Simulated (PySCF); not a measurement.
Isomers C$_{6}$H$_{5}$NO:

A. `InChI=1S/C6H5NO/c1-6(8)4-2-3-5-7/h3H2,1H3`
B. SMILES C(#CC#C)CC(N)=O
C. 4-pyridinecarboxaldehyde (SMILES O=Cc1ccncc1)

Spectrum 1. ¹H NMR (400 MHz, computed): δ 10.30 (s, 1H), 9.34 (dd, J = 5.6, 1.0 Hz, 2H), 7.85 (dd, J = 5.6, 1.0 Hz, 2H). ¹³C{¹H} NMR (computed): δ 197.4 (CH), 157.4 (CH), 145.6 (C), 128.0 (CH).

Spectrum 2. ¹H NMR (400 MHz, computed): δ 3.41 (s, 2H), 2.44 (s, 3H). ¹³C{¹H} NMR (computed): δ 187.3 (C), 117.8 (C), 88.0 (C), 86.8 (C), 36.3 (CH3), 9.4 (CH2).

Spectrum 3. ¹H NMR (400 MHz, computed): δ 6.25 (br, 1H), 4.70 (br, 1H), 3.23 (s, 2H), 1.42 (s, 1H). ¹³C{¹H} NMR (computed): δ 166.1 (C), 78.5 (C), 76.7 (C), 74.7 (CH), 73.1 (C), 28.5 (CH2).

Computed data (PySCF 2.14.0 with density-fitted response routines): B3LYP/pcJ-1 coupling constants (spin–dipole term left out of most H,H and C,H couplings), shieldings: GIAO PBE0/pcSseg-1, GFN2-xTB geometry. Single conformer, equivalent nuclei averaged, non-relativistic Hamiltonian, isolated molecule.

Referencing at the same level of theory: ¹H (σ = 31.72 ppm) and ¹³C (σ = 186.93 ppm) against TMS. Multiplet labels drop J under 1 Hz and among equivalent protons, and merge close values. Unscaled 3J(H,H) run several per cent high. Where no couplings were computed, multiplicities follow the n + 1 count of equivalent neighbours, and m marks all less simple cases (inequivalent or close neighbours, rings, F or P nearby). Acid and N–H amide carbonyl carbons lie up to 10 ppm further downfield in solution (hydrogen bonding). Shifts are as computed. Against solution values, carbons near 30 ppm lie about +3 ppm off and those near 130 ppm about +5 ppm. Of 1211 compounds with measured shifts, 218 miss one by over three times the rms of a fit or turn the order of signals round; such compounds aren't used in these exercises. Groups on amide-type nitrogens are kept apart (slow C–N rotation). OH and NH positions are gas-phase values without hydrogen bonding to other molecules.

Question: Match each spectrum to its structure.

Answer: 1–C, 2–A, 3–B.

- Spectrum 1 (C): 4 ¹³C signals; δC 197.4 is an aldehyde carbonyl carbon; δC 157.4 is an aromatic CH next to a ring nitrogen.
- Spectrum 2 (A): 6 ¹³C signals; δC 117.8 is a nitrile carbon; δC 88.0 is an alkyne carbon.
- Spectrum 3 (B): 6 ¹³C signals; δC 166.1 is an amide carbonyl carbon; δC 78.5 is an alkyne carbon.

Wall times with 13 atoms in the input: PBE0/pcSseg-1 NMR shielding (3 runs), 12 to 34 s each; B3LYP/pcJ-1 indirect spin-spin coupling, 78 s. They ran on one thread of AMD EPYC 9R45 or Arm Neoverse V1 (where recorded). The times give a sense of scale, and aren't a controlled comparison. Some hosts were shared with other jobs.
